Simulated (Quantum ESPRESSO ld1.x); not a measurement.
The californium ion Cf+, 97 electrons, occupied as [Rn] 5f9.5 7s1.5 (fractional occupations, a model configuration). Method: Dirac Kohn-Sham, revPBE, spin-unpolarised, spherical densities, point nucleus; open shells fill j = l - 1/2 first; computed with ld1.x of Quantum ESPRESSO 7.5.

Unscreened Slater integrals over Kohn-Sham orbitals (hartree). Large and small components are both included.

| integral | value |
|---|---|
| F0(7s1/2,7s1/2) | 0.25788 |
| F0(7s1/2,5f7/2) | 0.32573 |
| G3(7s1/2,5f7/2) | 0.019624 |
| F0(7s1/2,5f5/2) | 0.32671 |
| G3(7s1/2,5f5/2) | 0.018157 |
| F0(7s1/2,6p3/2) | 0.31407 |
| G1(7s1/2,6p3/2) | 0.040201 |
| F0(7s1/2,6p1/2) | 0.32016 |
| G1(7s1/2,6p1/2) | 0.020735 |
| F0(5f7/2,5f7/2) | 0.77077 |
| F2(5f7/2,5f7/2) | 0.37648 |
| F4(5f7/2,5f7/2) | 0.24398 |
| F6(5f7/2,5f7/2) | 0.17852 |
| F0(5f7/2,5f5/2) | 0.78350 |
| F2(5f7/2,5f5/2) | 0.38334 |
| F4(5f7/2,5f5/2) | 0.24868 |
| G2(5f7/2,5f5/2) | 0.38275 |
| G4(5f7/2,5f5/2) | 0.24837 |
| G6(5f7/2,5f5/2) | 0.18184 |
| F0(5f7/2,6p3/2) | 0.59791 |
| F2(5f7/2,6p3/2) | 0.25669 |
| G2(5f7/2,6p3/2) | 0.16616 |
| G4(5f7/2,6p3/2) | 0.12208 |
| F0(5f7/2,6p1/2) | 0.67235 |
| G4(5f7/2,6p1/2) | 0.16854 |
| F0(5f5/2,5f5/2) | 0.79679 |
| F2(5f5/2,5f5/2) | 0.39086 |
| F4(5f5/2,5f5/2) | 0.25390 |
| F0(5f5/2,6p3/2) | 0.60340 |
| F2(5f5/2,6p3/2) | 0.25444 |
| G2(5f5/2,6p3/2) | 0.15879 |
| G4(5f5/2,6p3/2) | 0.11759 |
| F0(5f5/2,6p1/2) | 0.68016 |
| G2(5f5/2,6p1/2) | 0.22861 |
| F0(6p3/2,6p3/2) | 0.52577 |
| F2(6p3/2,6p3/2) | 0.28647 |
| F0(6p3/2,6p1/2) | 0.56590 |
| G2(6p3/2,6p1/2) | 0.28392 |
| F0(6p1/2,6p1/2) | 0.62131 |

Cost: the calculation behind this took 1.4 s (wall time) on one thread (processor not recorded).
